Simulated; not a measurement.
Trial structure: ZrF2(OH)2, start shape: square planar, trans F/O, F/O.

```xyz
7

Zr     0.4132     0.4132     0.0000
F      2.7170     0.4132     0.0000
F      0.4132     2.7170     0.0000
O     -1.9800     0.4132     0.0000
H     -2.3899     0.4132    -0.8791
O      0.4132    -1.9800     0.0000
H      0.4132    -2.3899     0.8791
```
Charge 0, spin multiplicity 1.

The numbers are results of PBE0-D3(BJ)/def2-TZVP with def2 ECPs, restricted as run, not measurements.

After 15 energy evaluations the energy has fallen by 175.6 kcal/mol and the intended bonds are there, in a shape that is tetrahedral. The end point (C2v): minimum.

Final geometry:
```xyz
7

Zr     0.3396     0.3396     0.0000
F      1.7212     0.5301    -1.3091
F      0.5301     1.7211     1.3091
O     -1.3587     0.5204    -0.8549
H     -2.2326     0.4799    -1.2309
O      0.5204    -1.3587     0.8549
H      0.4799    -2.2326     1.2309
```

Bonds are judged by distance (1.2 times the sum of covalent radii, 1.32 for bridging hydrogen, 1.5 where pieces are held stiffly; atoms across a flat four-ring of two O, N, S or halogen bridges, and doubly bridged s-block atoms, are not joined).
